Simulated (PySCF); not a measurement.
Ionisation energy of Sg(105+) by level of theory

Sg(105+) 1s1 (2S) → Sg(106+) (bare nucleus), as a difference of total energies. All numbers are calculated (PySCF 2.14, scalar relativity by spin-free X2C-1e, in an uncontracted even-tempered set (15 s from 450 bohr⁻², ratio 2.2; 7 p from 670 bohr⁻², ratio 2.4; 4 d from 2000 bohr⁻², ratio 2.4; 3 f from 3000 bohr⁻², ratio 2.4; 3 g from 4500 bohr⁻², ratio 2.4)). The calculations carry no spin-orbit coupling.

| method | ionisation energy (eV) |
| --- | --- |
| UHF | 186286.7 |
| LDA | 186138.7 |
| PBE | 186362.1 |
| PBE0 | 186343.2 |
| r2SCAN | 186340.6 |
| M06-L | 186326.9 |

For one electron Hartree-Fock is exact for this Hamiltonian up to the basis; QED and nuclear recoil make up the gap, and the density functionals add self-interaction.

For comparison: 185835 ± 11 eV (theoretical estimate listed by NIST; NIST Atomic Spectra Database, ionization energies).
